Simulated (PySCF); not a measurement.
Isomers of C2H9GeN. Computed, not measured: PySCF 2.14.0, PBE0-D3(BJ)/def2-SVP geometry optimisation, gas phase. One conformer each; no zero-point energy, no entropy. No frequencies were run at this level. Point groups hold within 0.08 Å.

Question: Order them by energy at this level, lowest first, and give relative energies in kJ/mol.
A. `C[N](C)[GeH3]`
B. `[CH3:1][CH2:2][GeH2:3][NH2:4]` with C1–C2–Ge3–N4 -179°, C2–Ge3–N4–H -66° and 170°
C. `[H][Ge]([H])([H])[NH]CC` (GeH3(NHEt))
D. GeH2Me(NHMe) (`C[NH][GeH2][CH3]`)

Answer: B (0.0), D (23.4), C (44.5), A (70.4).

As drawn, the lowest has an N–H bond, which the highest lacks.

| SMILES | E (Eh) | E rel (kJ/mol) | dipole (D) | point group | A, B, C (MHz) |
| --- | --- | --- | --- | --- | --- |
| C[CH2][GeH2][NH2] | -2212.61006 | 0.0 | 0.89 | – | 12199, 2532, 2226 |
| [H][Ge]([H])([CH3])[NH]C | -2212.60115 | 23.4 | 0.90 | – | 11936, 2627, 2286 |
| [H][Ge]([H])([H])[NH]CC | -2212.59311 | 44.5 | 0.75 | C1 | 15996, 1788, 1762 |
| C[N](C)[GeH3] | -2212.58323 | 70.4 | 0.46 | – | 8316, 2910, 2296 |

Timing: 4 timed runs behind this (PBE0-D3(BJ)/def2-SVP geometry optimisation; inputs of 13 atoms) took 24 s to 1.8 min of wall time each, on one thread of various AMD EPYC and Arm Neoverse processors. The hosts were shared, so the times are rough.
